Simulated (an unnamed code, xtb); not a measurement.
Final energies of H8OSi3 (drawn as O[SiH2][SiH2][SiH3]), multiplicity 1 in kcal/mol relative to the start "all coordinates scaled by 0.85", each level at its own relaxed geometry (xtb for GFN2-xTB, else the unnamed code in def2-TZVP; the unnamed code runs restricted). A star marks a level that ends at another structure (bonds, symmetry or shape) than PBE0. An optimiser finds the nearest stationary point, so a lower structure may exist.

The structure taken as zero, at PBE0/def2-TZVP:

```xyz
12

O      3.0124     0.3646     0.4545
Si     1.4042     0.6050     0.7554
Si    -0.0014    -0.6590    -0.6386
Si    -2.2588    -0.2421    -0.1726
H      3.3270     0.5324    -0.4345
H      1.0352     2.0433     0.6037
H      1.2059     0.2141     2.1731
H      0.2659    -0.3041    -2.0642
H      0.2777    -2.1144    -0.4771
H     -2.5608    -0.5799     1.2444
H     -3.1392    -1.0564    -1.0530
H     -2.5680     1.1967    -0.3911
```
Charge 0, spin multiplicity 1.

Some of these ends are very flat (a mode under 20 cm⁻¹), so their symmetry is not resolved and earns no star.

| start | ends at PBE0 as | GFN2-xTB | PBE | PBE0 |
|---|---|---|---|---|
| positions of O1 and Si2 exchanged | lost O–H, Si–H, Si–H; formed O–H, O–H, Si–H (bonds: 2 H–O, 6 H–Si, 1 O–Si, 2 Si–Si) (C1) | 29.7* | 48.6 | ? |
| all coordinates scaled by 0.85 | same bonds (C1) | 0.0 | 0.0 | 0.0 |
| positions of O1 and Si3 exchanged | complex of H4OSi + H4Si2 (closest contact O···H 3.0 Å) (C1) | 21.3* | 50.1 | ? |

Problem. Estimate the withheld PBE0 energies.

Solution. 
- positions of O1 and Si2 exchanged, PBE0: 52.0
- positions of O1 and Si3 exchanged, PBE0: 54.4

* positions of O1 and Si2 exchanged, GFN2-xTB: complex of H6Si2 + H2OSi (closest contact H···H 2.8 Å) (Cs).
* positions of O1 and Si3 exchanged, GFN2-xTB: unit of H4OSi + H4Si2 held by a long O···Si bond of 2.38 Å, O[SiH3].[SiH][SiH3] (C1).

positions of O1 and Si3 exchanged at PBE0: Distances between the pieces and their soft modes are only loosely converged.
